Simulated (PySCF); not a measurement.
A mixed set of molecules. Computed with TDDFT PBE0/def2-SVPD, vertical, gas phase, core orbitals frozen in the response (PySCF). Geometries: PBE0-D3(BJ)/def2-SVP; one conformer of each isolated species. Triplets are in the Tamm–Dancoff approximation. Atoms past krypton carry core potentials; spin–orbit coupling is left out.

Problem. Rank by computed HOMO energy, highest first.
A. `NP(C(F)(F)F)C(F)(F)F`
B. `C[N+]#[C-]->[Ga]([F])([F])[F]`
C. `COB(CN)OC`
D. `[CH3][In]([CH3])[PH2]`
E. `[CH3][Ge]([N]=C=O)([CH3])[N]=C=O`
F. `CC(C)[SiH3]`

Solution. D (-6.61 eV), C (-6.80 eV), F (-8.13 eV), E (-8.34 eV), A (-8.49 eV), B (-10.23 eV).

| SMILES | HOMO (eV) | f (S1) | T1 (eV) | gap (eV) | first f ≥ 0.01 (nm) | S1 mainly |
| --- | --- | --- | --- | --- | --- | --- |
| [CH3][In]([CH3])[PH2] | -6.61 | 0.013 | 3.84 | 5.46 | 287 | H→L (96%) |
| COB(CN)OC | -6.80 | 0.011 | 5.54 | 7.16 | 214 | H→L (86%) |
| CC(C)[SiH3] | -8.13 | 0.001 | 7.06 | 8.59 | 152 | H→L (99%) |
| [CH3][Ge]([CH3])([N]=C=O)[N]=C=O | -8.34 | 0.002 | 6.33 | 8.22 | 171 | H→L (44%) |
| NP(C(F)(F)F)C(F)(F)F | -8.49 | 0.003 | 5.52 | 8.02 | 182 | H→L (50%) |
| C[N+]#[C-]->[Ga]([F])([F])[F] | -10.23 | 0.001 | 6.40 | 8.45 | 166 | H→L/L+1 (≥92%) |

H and L stand for HOMO and LUMO. A slash joins orbitals within 0.01 eV of each other, whose weights are summed (≥ marks a lower bound).

- `[CH3][In]([CH3])[PH2]`: Löwdin shares by element: HOMO phosphorus 54%, indium 17%, carbon 6% or more, hydrogen 6% or more (atoms not listed hold the other 17%); LUMO indium 61%, carbon 17%, phosphorus 12%.
- `COB(CN)OC`: Löwdin shares by element: HOMO nitrogen 55%, carbon 13% or more, hydrogen 12% or more (atoms not listed hold the other 19%); LUMO boron 34%, hydrogen 16% or more, carbon 9% or more (atoms not listed hold the other 41%).
- `CC(C)[SiH3]`: Löwdin shares by element: HOMO carbon 51%, silicon 22% (atoms not listed hold the other 27%); LUMO carbon 29%, silicon 26% (atoms not listed hold the other 45%).
- `[CH3][Ge]([CH3])([N]=C=O)[N]=C=O`: Löwdin shares by element: HOMO nitrogen 32%, oxygen 22% (atoms not listed hold the other 45%); LUMO carbon 28% or more, germanium 22% (atoms not listed hold the other 50%).
- `NP(C(F)(F)F)C(F)(F)F`: Löwdin shares by element: HOMO phosphorus 45%, nitrogen 22%, carbon 11% or more, fluorine 6% or more (atoms not listed hold the other 16%); LUMO phosphorus 36%, hydrogen 17%, nitrogen 15% (atoms not listed hold the other 33%).
- `C[N+]#[C-]->[Ga]([F])([F])[F]`: Löwdin shares by element: HOMO fluorine 100%; LUMO (one of a set within 0.03 eV) carbon 50%, nitrogen 32%, gallium 8%.

Cost: 6 timed runs behind this (TDDFT PBE0/def2-SVPD; inputs of 10 to 17 atoms) needed 28 s to 13 min of wall time each (median 1.8 min), on one thread of various Arm Neoverse and Intel Xeon processors (where recorded). Some hosts were shared with other jobs, which can slow a run.
